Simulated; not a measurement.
A set of 12 reactions (substitution), with CCSD(T)/CBS values in kJ/mol:

```csv
reaction,ΔE
`C=C(C)BC` + `OB(O)[TeH]` → `C[Te]B(O)O` + `BC(=C)C`,35.5
`C[SiH](C)[SnH3]` + `O[SiH2]B(O)F` → `CO[SiH2]B(O)F` + `C[SiH2][SnH3]`,88.7
`CC(F)OCCF` + `NBO` → `NBOCCF` + `CC(O)F`,6.1
`FC[TeH]` + `OC[SeH]` → `OC[Se]CF` + H₂Te,-9.9
`N#CCC1CO1` + H–F → `FCC1CO1` + `C#N`,78.8
`C=N[CH2][GaH][OH]` + CH₃NH₂ → `C=NCNC` + `[OH][GaH2]`,40.3
`CC(C)[SiH2]Cl` + `[NH2][In]([Cl])[Cl]` → `CC(C)[NH][In]([Cl])[Cl]` + `[SiH3]Cl`,54.6
`C[CH2][GeH]([OH])[OH]` + `COC(=O)O` → `CCOC(=O)OC` + `[OH][GeH2][OH]`,69.6
`C/C=C\[S][AlH2]` + HI → `C/C=C/I` + `[AlH2][SH]`,-7.4
`FCCCF` + `CC=N` → `C/C=N/CF` + `CCF`,8.5
`C=C[SiH2]O[SiH2]F` + `[OH][Ti]([Cl])([Cl])[Cl]` → `C=C[O][Ti]([Cl])([Cl])[Cl]` + `F[SiH2]O[SiH3]`,51.5
`CCC(O)(F)F` + `[OH][AlH][CH2]F` → `C[O][AlH][CH2]F` + `CC(O)(F)F`,62.0
```

Calculated with an electronic-structure code (gas phase, PBE0-D4/def2-TZVP geometries, no zero-point term in ΔE). CCSD(T)/CBS adds triple-zeta CCSD(T) − MP2 to the extrapolated MP2 energy (def2 sets, frozen cores). This one scheme is used for every species. Double bonds are as drawn, so ΔE can hold a change between cis and trans. Functionals use def2-TZVPP. B3LYP here is the variant with VWN-RPA as its local correlation; programs differ in this. def2 core potentials past Kr. For Ga, Ge, I, In, Se, Sn, Te, Ti outer-core shells are correlated without core-valence functions, which leaves a few kJ/mol of doubt a bond. Scalar relativity is left out up to krypton. One conformer a species, not always the lowest.

(1) Give the mean, mean absolute and largest difference (level minus CCSD(T)/CBS, kJ/mol) for: PBE-D4, PBE0-D4, B3LYP-D4, B2PLYP, PBE, PBE0, B3LYP, HF/def2-TZVPP, SCS-MP2/def2-TZVPP, CCSD/def2-TZVPP, HF/def2-QZVPP, MP2/def2-QZVPP, SCS-MP2/def2-QZVPP, CCSD/CBS(def2). (Best estimate.)

The largest T1 diagnostic in the set is 0.024, for `[OH][Ti]([Cl])([Cl])[Cl]` (customary mark 0.02).

CCSD(T)/CBS is a level of theory with its own doubt, and the functionals carry their triple-zeta basis error, so these figures describe this set and don't rank the functionals.

Results:

(1) The calculation gave: 
```csv
level,mean,mean absolute,largest
PBE-D4,-1.7,5.5,-10.5
PBE0-D4,-0.2,5.0,12.0
B3LYP-D4,-4.6,5.6,-11.6
B2PLYP,-4.4,5.2,-10.9
PBE,-2.8,5.7,-11.9
PBE0,-1.1,4.9,10.0
B3LYP,-6.4,7.8,-13.6
HF/def2-TZVPP,-9.5,10.2,-19.4
SCS-MP2/def2-TZVPP,-3.0,3.0,-5.7
CCSD/def2-TZVPP,-2.3,3.0,-5.9
HF/def2-QZVPP,-9.8,10.4,-20.0
MP2/def2-QZVPP,2.2,3.4,10.9
SCS-MP2/def2-QZVPP,-1.7,1.8,-3.9
CCSD/CBS(def2),-0.1,1.4,4.2
```

Wall times of runs on species here (2 to 15 atoms): PBE-D4/def2-TZVPP single point (48 runs), 0.2 to 12 s each on 2 to 4 threads, plus one NVIDIA H100 GPU for 7 of the runs; B3LYP-D4/def2-TZVPP single point (48 runs), 0.25 to 14 s each on 2 to 4 threads, plus one NVIDIA H100 GPU for 7 of the runs; PBE0-D4/def2-TZVP relaxation (48 runs), 0.76 s to 1.9 min each on 2 to 4 threads, plus one NVIDIA H100 GPU for 7 of the runs; PBE0-D4/def2-TZVP vibrational analysis (34 runs), 1.2 s to 4.1 min each on 2 to 4 threads, plus one NVIDIA H100 GPU for 2 of the runs. They ran on various AMD EPYC, Arm Neoverse and Intel Xeon processors (where recorded). Some hosts and some GPUs were shared with other jobs. The program was a development build.
